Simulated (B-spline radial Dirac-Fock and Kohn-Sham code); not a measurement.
Magnetic form factor of the 4f shell of Am³⁷⁺

System: Am³⁷⁺, configuration [Kr] 4d10 4f12.

Level of theory: relativistic Hartree-Fock (Dirac-Fock) wave functions, averaged over the configuration; a radial atomic solver. ⟨j_K⟩ is the integral of the 4f radial density with the spherical Bessel function j_K(4πsr), s = sin θ/λ.

Hund's rules give S = 1, L = 5, J = 6 for 4f12, so g = 1.167, and the dipole approximation is F = ⟨j0⟩ + C₂⟨j2⟩ with C₂ = (2 − g)/g = 0.714.

```csv
s (Å⁻¹),⟨j0⟩,⟨j2⟩,⟨j4⟩,⟨j6⟩,F (dipole)
0,1.0000,0.0000,0.0000,0.0000,1.0000
0.05,0.9979,0.0008,0.0000,0.0000,0.9985
0.1,0.9918,0.0033,0.0000,0.0000,0.9941
0.15,0.9816,0.0073,0.0000,0.0000,0.9868
0.2,0.9675,0.0129,0.0001,0.0000,0.9767
0.25,0.9497,0.0199,0.0002,0.0000,0.9639
0.3,0.9283,0.0282,0.0003,0.0000,0.9485
0.35,0.9037,0.0377,0.0006,0.0000,0.9306
0.4,0.8760,0.0482,0.0010,0.0000,0.9105
0.45,0.8457,0.0596,0.0016,0.0000,0.8883
0.5,0.8130,0.0716,0.0023,0.0000,0.8642
0.6,0.7420,0.0968,0.0045,0.0001,0.8111
0.7,0.6656,0.1226,0.0079,0.0003,0.7532
0.8,0.5868,0.1474,0.0124,0.0007,0.6921
0.9,0.5080,0.1701,0.0182,0.0012,0.6295
1,0.4315,0.1897,0.0252,0.0021,0.5670
1.1,0.3591,0.2055,0.0332,0.0034,0.5059
1.2,0.2922,0.2172,0.0421,0.0051,0.4473
1.4,0.1782,0.2278,0.0610,0.0099,0.3409
1.6,0.0922,0.2230,0.0794,0.0167,0.2515
```

Radial moments of the shell: ⟨r²⟩ = 0.1121, ⟨r⁴⟩ = 0.02061, ⟨r⁶⟩ = 0.005672 in powers of bohr.

Values without a named source are computed, but for edge energies of neutral atoms, which are taken from tables.
